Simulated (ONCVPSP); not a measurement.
# PBE ONCV dataset for Am (Z = 95), scalar-relativistic all-electron reference.

Am, optimised norm-conserving Vanderbilt (ONCV), made with ONCVPSP 4.0.1 (PBE, scalar-relativistic). Core [Xe] 4f14 5d10 5f6, reference 6s2 6p6 6d2 7s1. Waves: 6s+7s: rc 2.05 bohr, ncon 5, nbas 9, qcut 4.6 1/bohr, 2 projectors; 6p: rc 0.65 bohr, ncon 4, nbas 8, qcut 11.4 1/bohr, 1 projector; 6d: rc 4.00 bohr, ncon 4, nbas 9, qcut 3.3 1/bohr, 2 projectors, debl 3.1 Ha. Local part: polynomial inside 0.55 bohr (lpopt 3, dvloc0 0 Ha). Core correction: Teter function, fcfact 3.75, rcfact 1.1.

Q: Is a potential produced?

A: No. ONCVPSP 4.0.1 stopped with "oncvpsp: lschvkbb ERROR 2 1 100": the bound-state solver with the separable projectors failed. The 6p radius of 0.65 bohr lies inside the outermost node of the all-electron wave at 0.83 bohr.

Time and hardware: the ONCVPSP run behind this lasted 1.9 s of wall time on one thread (processor not recorded).
